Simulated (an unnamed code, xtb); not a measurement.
CH4AlPSi: which of two structures lies lower

We compare a, a singlet given by its coordinates, with b, a singlet given by its coordinates. Both are isolated molecules in the gas phase, relaxed with B3LYP-D3(BJ)/def2-SVP.

a (Å):

```xyz
8

C    -0.4005   -3.1806    0.2961
Al    0.2588   -1.3715   -0.0127
P     0.1290    0.7235   -0.8955
Si    1.8595    0.2455    0.3046
H    -1.3673   -3.3477   -0.2052
H    -0.5325   -3.3650    1.3750
H     0.3199   -3.9243   -0.0826
H     2.9387    1.2626    0.5474
```

Close contacts (Å): C1–Al2 1.95, Al2–P3 2.28, Al2–Si4 2.30, P3–Si4 2.16, C1–H5 1.10, C1–H6 1.10, C1–H7 1.10, Si4–H8 1.50.

b (Å):

| atom | x (Å) | y (Å) | z (Å) |
| --- | --- | --- | --- |
| C | -0.1321 | -2.0866 | 0.7549 |
| Al | 1.1534 | -2.4971 | -0.7324 |
| P | 1.6436 | -0.2839 | -1.2647 |
| Si | 0.2678 | -0.3067 | 0.3222 |
| H | 0.1586 | -2.3910 | 1.7755 |
| H | -1.1880 | -2.3724 | 0.6057 |
| H | 1.6491 | -3.8801 | -1.3228 |
| H | -0.3350 | 0.8619 | 1.0373 |

Close contacts (Å): C1–Al2 2.01, C1–Si4 1.87, Al2–P3 2.33, Al2–Si4 2.59, P3–Si4 2.10, C1–H5 1.10, C1–H6 1.10, Al2–H7 1.58, Si4–H8 1.50.

Runs give these differences E(b) − E(a): GFN2-xTB −13.3 kcal/mol; HF/STO-3G −30.3 kcal/mol (at GFN2-xTB geometries); r2SCAN-D4/def2-SVP −7.3 kcal/mol (at GFN2-xTB geometries).

Problem. Estimate E(b) − E(a) at the level CCSD(T)/def2-SVP + ΔMP2/def2-TZVPP.

Solution. Calculated at CCSD(T)/def2-SVP + ΔMP2/def2-TZVPP: E(b) − E(a) = −7.3 kcal/mol, so structure b lies lower.

The same difference at several levels:

```
                             level               geometry  E(b) − E(a) (kcal/mol)  departure from the last row (kcal/mol)  job, with rough time for the two
                          GFN2-xTB               GFN2-xTB                     −13.3                                    −6.1                      optimisation
                         HF/STO-3G               GFN2-xTB                     −30.3                                   −23.0              single point, 0.32 s
                r2SCAN-D4/def2-SVP               GFN2-xTB                      −7.3                                    −0.1               single point, 2.7 s
             B3LYP-D3(BJ)/def2-SVP  B3LYP-D3(BJ)/def2-SVP                      −5.8                                    +1.4                optimisation, 45 s
                       HF/def2-SVP  B3LYP-D3(BJ)/def2-SVP                      −7.6                                    −0.4           part of the CCSD(T) run
                      MP2/def2-SVP  B3LYP-D3(BJ)/def2-SVP                      −5.9                                    +1.3           part of the CCSD(T) run
                  CCSD(T)/def2-SVP  B3LYP-D3(BJ)/def2-SVP                      −4.5                                    +2.7                      single point
CCSD(T)/def2-SVP + ΔMP2/def2-TZVPP  B3LYP-D3(BJ)/def2-SVP                      −7.3                                                        single point, 16 s
```

None of the levels shown reverses the order. The largest departure from CCSD(T)/def2-SVP + ΔMP2/def2-TZVPP is that of HF/STO-3G, 23.0 kcal/mol. The last row adds to CCSD(T) the change of the MP2 difference between the two basis sets, here −2.7 kcal/mol.

With harmonic frequencies from B3LYP-D3(BJ)/def2-SVP (ideal gas, rigid rotor, one conformer each, 298.15 K, 1 atm): on the last row, ΔE + ΔZPE = −9.1 kcal/mol. A mode under 50 cm⁻¹ makes harmonic enthalpies and free energies unreliable, so none is given.

The correlated steps freeze 16 core orbitals. Run with the unnamed code, xtb 6.7.1; the last row on 1 thread of Intel(R) Xeon(R) 6975P-C (Granite Rapids) on a shared host.
